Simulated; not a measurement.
All-electron atom: Np+ in [Rn] 5f5 6d1 (not the ground configuration). All-electron calculation, scalar-relativistic Kohn-Sham, r2SCAN, spin-polarised, spherical densities, finite nucleus; open shells are filled with parallel spins first (spin-orbit coupling, left out, can overturn this in heavy ions); meta-GGA in the generalised Kohn-Sham scheme; Fermi nuclear charge, rms radius 5.7436 fm. Program: a radial shooting solver on a logarithmic mesh with Libxc functionals.

Local quantities along the radius. ELF = 1/(1 + alpha^2) is the electron localisation function; alpha = (tau - tau_W)/tau_unif compares the Pauli kinetic energy density with that of the uniform gas (summed over spins); 4 pi r^2 rho is in e/bohr; r v_xc is r times the local exchange-correlation potential of spin up (hartree bohr, multiplicative part alone); -r V(r) is the screened charge that the Kohn-Sham potential of spin up presents (atomic units). tau is taken from the large components.

r (bohr)     ELF    alpha  4 pi r^2 rho    r v_xc  -r V(r)
0.0008652  1.000  0.01965         19.32   -0.1707    92.50
0.001182   0.999  0.02267         28.86   -0.2017    92.29
0.001615   0.999  0.02729         42.11   -0.2414    92.00
0.002224   0.999  0.03493         60.08   -0.2918    91.59
0.003038   0.998  0.04773         81.43   -0.3505    91.06
0.00415    0.995  0.07147         104.3   -0.4181    90.35
0.005715   0.985   0.1219         124.5   -0.4955    89.39
0.007808   0.948   0.2352         134.5   -0.5792    88.16
0.01067    0.793   0.5105         131.1   -0.6368    86.55
0.01457    0.469    1.063         120.5   -0.5603    84.34
0.02007    0.339    1.397         121.9   -0.6899    81.69
0.02742    0.539   0.9256         149.3   -0.8463    78.42
0.03746    0.737   0.5970         180.6    -1.035    74.40
0.05117    0.644   0.7436         173.0    -1.087    69.45
0.07047    0.357    1.342         145.5    -1.007    63.38
0.09627    0.539   0.9257         164.1    -1.332    56.91
0.1315     0.699   0.6570         170.2    -1.528    49.63
0.1797     0.356    1.345         117.1    -1.291    41.64
0.2474     0.524   0.9535         119.8    -1.639    33.68
0.338      0.707   0.6442         115.2    -1.820    26.16
0.4618     0.357    1.343         57.75    -1.377    19.41
0.636      0.529   0.9432         40.76    -1.586    14.09
0.8689     0.591   0.8327         29.44    -1.581    9.677
1.187      0.386    1.261         15.56    -1.437    6.372
1.622      0.566   0.8761         9.610    -1.402    4.201
2.233      0.498    1.005         4.309    -1.167    2.783
3.051      0.162    2.277         1.198   -0.7434    1.920
4.168      0.040    4.886        0.2710   -0.5609    1.603
5.694      0.011    9.558       0.05489   -0.3892    1.396
7.841      0.001    31.86      0.005683   -0.2031    1.204
10.71      0.000    220.2     0.0002145  -0.06225    1.062

On this mesh the ELF has minima near r = 0.020, 0.070, 0.21, 0.54, 1.2 bohr, which separate the shells, and maxima near 0.037 (0.74), 0.13 (0.70), 0.34 (0.71), 0.74 (0.65), 1.9 (0.59).

The run behind this needed 0.4 s of wall time on one thread of Arm Neoverse N1. The host was shared with other jobs, which can slow a run.
